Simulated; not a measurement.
Consider the substitution at a C–Sn bond: `O[CH2][SnH2][Cl]` + `CC(O)F` → `CC(F)OCO` + `[Cl][SnH3]`.

Isolated molecules relaxed with PBE0-D4/def2-TZVP; ΔE leaves out vibrations. CCSD(T)/CBS adds triple-zeta CCSD(T) − MP2 to the extrapolated MP2 energy (def2 sets, frozen cores). Functionals use def2-TZVPP. def2 core potentials past Kr. For Sn outer-core shells are correlated without core-valence functions, which leaves a few kJ/mol of doubt a bond. One conformer a species, not always the lowest.

CCSD(T)/CBS gives +2.8 kcal/mol.

(1) Another level gave -0.3 kcal/mol. Which?
A. ωB97X-V/def2-TZVPP
B. PBE/def2-TZVPP
C. MP2/def2-TZVPP
D. HF/def2-TZVPP

Largest T1 diagnostic among the species: 0.012.

Answers

(1) A. ωB97X-V -0.3, PBE 1.6, HF/def2-TZVPP -2.3, MP2/def2-TZVPP 2.6 kcal/mol.

In def2-TZVPP, CCSD(T) changes the Hartree–Fock value by +3.2 kcal/mol (the triples alone add +0.1 kcal/mol) and MP2 changes it by +4.9 kcal/mol.

CCSD(T)/CBS has its own doubt, a few kJ/mol and more with outer-core shells, so smaller differences from it don't rank the levels.

Wall-clock times of runs on species here: PBE0-D4/def2-TZVP vibrational analysis (2 runs), 15 s to 3.9 min each. They ran on 2 threads of Intel Xeon at 2.5 GHz (where recorded). Some shared hosts; development build.
